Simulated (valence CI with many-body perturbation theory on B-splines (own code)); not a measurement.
## Es XXVII: calculated level list

Level of theory: configuration interaction combined with many-body perturbation theory (CI+MBPT): five valence electrons over a frozen Dirac-Fock core [Xe] 4f14, radial functions for each j: 7 s, 7 p, 8 d, 6 f, 4 g, 1 h, with the one-electron correlation potential Σ1 (screened to all orders), the two-electron term Σ2, the three-electron term Σ3, Breit, model QED; selected single and double excitations, second order for the rest, scaled by the run's own slope (own B-spline code, finite nucleus).

The last digits are not significant, and no measured levels were compared; by estimate large intervals hold to a few tenths of a per cent, small ones and those within an open d or f shell to about a per cent. Among the levels kept, up to 310 cm⁻¹ of a level comes from second order outside the variational space, and about a tenth of that is noise between levels of different J, which matters for small intervals. Only levels of the ground parity were solved; by the run's estimate the other parity begins above the list, which can be wrong where configurations are misplaced.

Levels 1 to 32 of 32, with energies above the lowest level, (5d3/2^4 5d5/2) J=5/2. "Leading %" is the weight of the configuration and term that name the level; weights of strongly mixed levels are sums over their largest components and can fall short, so below about 35 % the name and the second component can differ from the true leading terms, or belong to a minority configuration. In the jj column 3d3/2^4 stands for four electrons in 3d with j = 3/2.

| No. | Configuration | Term | J | E (cm⁻¹) | Leading % | Second component | g | Leading jj |
| --- | --- | --- | --- | --- | --- | --- | --- | --- |
| 1 | 5d5 | 4P | 5/2 | 0 | 25 | 24 % 5d5 2D | 1.293 | 5d3/2^4 5d5/2 (96 %) |
| 2 | 5d5 | 6S | 5/2 | 110910 | 36 | 22 % 5d5 2F | 1.345 | 5d3/2^3 5d5/2^2 (94 %) |
| 3 | 5d5 | 4G | 7/2 | 135120 | 32 | 24 % 5d5 2F | 1.173 | 5d3/2^3 5d5/2^2 (99 %) |
| 4 | 5d5 | 4D | 3/2 | 137970 | 40 | 28 % 5d5 4P | 1.160 | 5d3/2^3 5d5/2^2 (98 %) |
| 5 | 5d5 | 2H | 11/2 | 141080 | 44 | 32 % 5d5 4G | 1.108 | 5d3/2^3 5d5/2^2 (99 %) |
| 6 | 5d5 | 2G | 9/2 | 149290 | 32 | 27 % 5d5 4G | 1.140 | 5d3/2^3 5d5/2^2 (97 %) |
| 7 | 5d5 | 2D | 5/2 | 155520 | 33 | 26 % 5d5 4D | 1.132 | 5d3/2^3 5d5/2^2 (95 %) |
| 8 | 5d5 | 4P | 1/2 | 161650 | 40 | 31 % 5d5 2S | 1.772 | 5d3/2^3 5d5/2^2 (93 %) |
| 9 | 5d5 | 2F | 7/2 | 164610 | 40 | 34 % 5d5 2G | 1.072 | 5d3/2^3 5d5/2^2 (98 %) |
| 10 | 5d5 | 2D | 3/2 | 197470 | 61 | 20 % 5d5 4F | 0.797 | 5d3/2^3 5d5/2^2 (92 %) |
| 11 | 5d5 | 6S | 5/2 | 244680 | 34 | 27 % 5d5 2D | 1.318 | 5d3/2^2 5d5/2^3 (93 %) |
| 12 | 5d5 | 4D | 7/2 | 262010 | 52 | 41 % 5d5 4G | 1.217 | 5d3/2^2 5d5/2^3 (99 %) |
| 13 | 5d5 | 2I | 11/2 | 266050 | 49 | 49 % 5d5 4G | 1.096 | 5d3/2^2 5d5/2^3 (99 %) |
| 14 | 5d5 | 4G | 9/2 | 268630 | 62 | 35 % 5d5 2G | 1.149 | 5d3/2^2 5d5/2^3 (97 %) |
| 15 | 5d5 | 4D | 1/2 | 274470 | 77 | 17 % 5d5 2S | 0.471 | 5d3/2^2 5d5/2^3 (98 %) |
| 16 | 5d5 | 2I | 13/2 | 278860 | 100 |  | 1.075 | 5d3/2^2 5d5/2^3 (100 %) |
| 17 | 5d5 | 4P | 3/2 | 279820 | 53 | 34 % 5d5 4F | 1.174 | 5d3/2^2 5d5/2^3 (98 %) |
| 18 | 5d5 | 2F | 5/2 | 281430 | 42 | 32 % 5d5 4D | 1.020 | 5d3/2^2 5d5/2^3 (97 %) |
| 19 | 5d5 | 2H | 9/2 | 294770 | 52 | 48 % 5d5 4F | 1.111 | 5d3/2^2 5d5/2^3 (99 %) |
| 20 | 5d5 | 2G | 7/2 | 298040 | 61 | 35 % 5d5 2F | 0.990 | 5d3/2^2 5d5/2^3 (99 %) |
| 21 | 5d5 | 4F | 5/2 | 300310 | 64 | 26 % 5d5 2D | 1.055 | 5d3/2^2 5d5/2^3 (98 %) |
| 22 | 5d5 | 2D | 3/2 | 301700 | 84 | 14 % 5d5 4D | 0.864 | 5d3/2^2 5d5/2^3 (92 %) |
| 23 | 5d5 | 4P | 1/2 | 312880 | 45 | 40 % 5d5 2P | 1.766 | 5d3/2^2 5d5/2^3 (88 %) |
| 24 | 5d5 | 2G | 7/2 | 315310 | 47 | 33 % 5d5 2F | 1.039 | 5d3/2^2 5d5/2^3 (97 %) |
| 25 | 5d5 | 2G | 9/2 | 331670 | 79 | 11 % 5d5 2H | 1.107 | 5d3/2^2 5d5/2^3 (98 %) |
| 26 | 5d5 | 2P | 3/2 | 357960 | 74 | 23 % 5d5 2D | 1.189 | 5d3/2^2 5d5/2^3 (97 %) |
| 27 | 5d5 | 2D | 5/2 | 366460 | 78 | 10 % 5d5 4D | 1.193 | 5d3/2^2 5d5/2^3 (93 %) |
| 28 | 5d5 | 4P | 5/2 | 399910 | 34 | 28 % 5d5 2F | 1.237 | 5d3/2 5d5/2^4 (95 %) |
| 29 | 5d5 | 2F | 7/2 | 418000 | 29 | 28 % 5d5 4F | 1.190 | 5d3/2 5d5/2^4 (99 %) |
| 30 | 5d5 | 4D | 3/2 | 422830 | 30 | 30 % 5d5 2D | 1.002 | 5d3/2 5d5/2^4 (98 %) |
| 31 | 5d5 | 2H | 11/2 | 424340 | 55 | 26 % 5d5 2I | 1.077 | 5d3/2 5d5/2^4 (99 %) |
| 32 | 5d5 | 2G | 9/2 | 435680 | 52 | 18 % 5d5 4F | 1.119 | 5d3/2 5d5/2^4 (97 %) |

The ionisation energy to 5d4 3P_0 of the next ion comes out as 739.05 eV (NIST: 738 ± 4 eV (theoretical)). All 32 levels together are meant to be complete up to 441360 cm⁻¹.

Run time: the calculation behind this took 5.2 min (wall time) on one thread of Arm Neoverse N1. The host was shared with other jobs, which can slow a run.
